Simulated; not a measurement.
Born–Oppenheimer molecular dynamics of CuHS (3 atoms, charge 0, multiplicity 1). It starts from a relaxed structure.

Method: RKS PBE0/def2-SVP.

```
ensemble        : NVT, Langevin thermostat
time step       : 0.5 fs
steps asked     : 100
set temperature : 400 K
friction        : 0.02 /fs
seed            : 995202
```

First frame:

```xyz
3
Properties=species:S:1:pos:R:3
S -0.518 0.578 -0.233
Cu 1.308 0.074 0.729
H -0.800 -0.717 -0.509
```

What does the run give?

All steps were run.

* steps done: 100
* time covered: 50 fs
* mean temperature over the second half: 200 K
* spread of the potential energy over the second half: 5.3 meV per atom
* mean potential energy of the second half above the start: 10.5 meV per atom

The mean temperature of the second half is 50 % below the set value. A run of 0.05 ps of so small a system gives no equilibrium averages.

What happens to the structure?

The same pairs are bonded in the first frame and the last. Pairs count as bonded within 1.25 times the sum of covalent radii (0.12 Å more for H–H). This is one draw of velocities; another would differ in detail.

How do temperature and energy run in time?


```csv
time (fs),T (K),potential energy less start (eV)
0.0,267,0.000
1.5,206,0.003
3.0,222,0.008
4.5,249,0.009
6.0,248,0.009
7.5,218,0.005
9.0,163,0.011
10.5,119,0.018
12.0,138,0.011
13.5,128,0.009
15.0,182,0.018
16.5,188,0.019
18.0,224,0.017
19.5,226,0.021
21.0,148,0.028
22.5,115,0.034
24.0,73,0.040
25.5,58,0.042
27.0,122,0.035
28.5,104,0.035
30.0,126,0.041
31.5,208,0.033
33.0,288,0.017
34.5,300,0.012
36.0,337,0.016
37.5,364,0.015
39.0,287,0.005
40.5,304,0.013
42.0,189,0.033
43.5,158,0.047
45.0,199,0.039
46.5,150,0.037
48.0,113,0.052
49.5,106,0.065
```

Run time: 4.3 min on 1 CPU thread of a shared host.
